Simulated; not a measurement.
Basis sets compared for [Cu(CN)2F2]2- (CuC₂N₂F₂²⁻). Charge -2, multiplicity 2. Geometry B3LYP-D4/def2-SVPD. The program on 4 threads of Arm Neoverse N1 on a shared host; times are rough, and most runs start from earlier orbitals.

```xyz
7

Cu    0.276   -0.218   -0.498
C     0.012   -1.040    1.347
N    -0.194   -1.540    2.385
C    -0.665    1.558   -0.167
N    -1.149    2.604    0.039
F    -0.318   -0.388   -2.335
F     2.038   -0.975   -0.772
```

A multiply charged anion in the gas phase is held together partly by the finite basis. At PBE-D4/def2-SVPD, PBE-D4/def2-TZVPD, PBE0-D4/def2-SVPD, PBE0-D4/def2-TZVPD the highest occupied level of the charge -2 doublet lies above zero (up to 2.92 eV). Energy differences disagree on whether the electron is bound (positive means bound): 0.93 eV (vertical, to the charge -1 singlet, at PBE0-D4/def2-TZVPD), but -0.10 eV at PBE-D4/def2-TZVPD. No other spin state of charge -2 was run.

```json
{"level": "PBE-D4/def2-SVPD", "functions": "160", "energy (Eh)": "-2024.8255", "HOMO (eV)": "2.92", "LUMO (eV)": "3.88", "wall time": "6 s"}
{"level": "PBE0-D4/def2-SVPD", "functions": "160", "energy (Eh)": "-2024.8079", "HOMO (eV)": "0.79", "LUMO (eV)": "5.40", "wall time": "11 s"}
```

(1) Estimate the rows for PBE-D4/def2-TZVPD, PBE0-D4/def2-TZVPD.

Answers

(1) 
| level | functions | energy (Eh) | HOMO (eV) | LUMO (eV) | wall time |
| --- | --- | --- | --- | --- | --- |
| PBE-D4/def2-TZVPD | 276 | -2025.4958 | 2.90 | 3.90 | 10 s |
| PBE0-D4/def2-TZVPD | 276 | -2025.4740 | 0.80 | 5.56 | 24 s |
